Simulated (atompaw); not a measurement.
**Scattering properties, PAW (atompaw) potential for Br (Z = 35)**

| Quantity | Value |
| --- | --- |
| Element | Br (Z = 35) |
| Generator | atompaw 4.2.0.5 |
| Type | PAW |
| Functional | PBE |
| Relativity | scalar-relativistic |
| Frozen core | [Ne] |
| Valence charge | 25 |
| Reference configuration | 3s2 3p6 3d10 4s2 4p5 |
| Partial waves | 3s (bound): rc 0.80 bohr; 4s (bound): rc 1.10 bohr; 3p (bound): rc 0.60 bohr; 4p (bound): rc 1.10 bohr; 3d (bound): rc 0.80 bohr; 3d channel at -3.6 Ry: rc 1.10 bohr |
| Local potential | troulliermartins scheme with l = 3 at 1 Ry, radius 1.05 bohr |
| Core correction | smooth core density matched at 1.00 bohr |
| Augmentation charge | sinc compensation charge, radius 0.90 bohr; PAW radius 1.10 bohr; waves and projectors: custom polynom vanderbiltortho |

The phase is arctan(r·u′/u) with u = r·R(r), unwrapped; energies in Ry, scanned from -19 to 5 Ry. A pole is an energy at which the radial function vanishes at the test radius. The pseudo phase is shifted by a multiple of π to meet the all-electron one at the reference energy, and phase errors are pseudo minus all-electron; the curves can meet again beyond the range given. Levels narrower than the energy grid can be missing from the lists of poles.

```csv
channel,radius (bohr),reference energy (Ry),"poles, all-electron","poles, pseudo",unbroken range about the reference energy with phases within 0.05 rad,phase error 1 Ry above the reference energy (rad)
s,1.11,-1.48,-16.76,-16.76,the whole range,-0.000
p,1.11,-0.58,-11.81,-11.82,below 2.8,-0.001
d,1.11,-4.90,-3.67,-3.67,the whole range,-0.000
```

Phases in the d channel:

```
E (Ry)  all-electron  pseudo
-19.00         1.352   1.351
-18.04         1.345   1.345
-17.08         1.337   1.337
-16.12         1.328   1.328
-15.16         1.319   1.318
-14.20         1.307   1.307
-13.24         1.294   1.294
-12.28         1.278   1.278
-11.32         1.258   1.257
-10.36         1.231   1.231
 -9.40         1.195   1.194
 -8.44         1.138   1.138
 -7.48         1.034   1.034
 -6.52         0.769   0.769
 -5.56        -0.306  -0.306
 -4.60        -1.322  -1.322
 -3.64        -1.576  -1.576
 -2.68        -1.683  -1.683
 -1.72        -1.750  -1.750
 -0.76        -1.800  -1.800
  0.20        -1.846  -1.846
  1.16        -1.892  -1.892
  2.12        -1.943  -1.943
  3.08        -2.003  -2.003
  4.04        -2.078  -2.079
  5.00        -2.177  -2.179
```

The atompaw run behind this took 4.3 s on one thread (processor not recorded).
